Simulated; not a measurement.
Neutral hassium inside a hard spherical wall (all orbitals vanish at R), configuration held at [Rn] 5f14 6d6 7s2 and not refilled when levels cross. Calculated with a radial shooting solver on a logarithmic mesh with Libxc functionals: scalar-relativistic Kohn-Sham, PBE, spin-polarised, spherical densities, point nucleus; open shells are filled with parallel spins first (spin-orbit coupling, left out, can overturn this in heavy ions). Eigenvalues in eV for spin up, with the zero of energy where the potential of the charges vanishes at infinity; a dash marks a level that is unbound or too diffuse for the functional's potential to be trusted. A positive occupied level is held by the wall or, in an anion where self-interaction has pushed it up, behind a barrier. The pressure on the wall is -dE/dV.

R (bohr),E (hartree),kinetic (hartree),e(6p),e(5f),e(7s),e(6d),"e(7p, empty)","e(7d, empty)",pressure (GPa)
free,-42625.0433,55473.886,-47.672,-42.840,-8.431,-5.943,-1.299,-,0
15,-42625.0433,55473.886,-47.672,-42.840,-8.431,-5.943,-1.295,1.384,< 0.0001
12,-42625.0433,55473.886,-47.671,-42.839,-8.430,-5.942,-1.268,2.003,0.000218
8,-42625.0412,55473.908,-47.550,-42.715,-8.337,-5.835,-0.807,4.827,0.103
7,-42625.0352,55473.962,-47.320,-42.479,-8.154,-5.633,-0.257,6.829,0.527
6,-42625.0113,55474.142,-46.693,-41.825,-7.625,-5.080,1.008,10.442,2.86
5,-42624.9137,55474.755,-45.027,-40.049,-6.049,-3.584,4.184,17.707,17.3
3,-42622.1876,55487.246,-29.580,-22.342,18.700,13.757,44.947,82.403,1320
2.5,-42617.6552,55506.542,-15.985,-6.947,49.926,32.034,90.337,142.42,5650

Run times: 9 timed runs behind this took 0.3 to 0.35 s of wall time each (median 0.32 s), on one thread (processor not recorded).
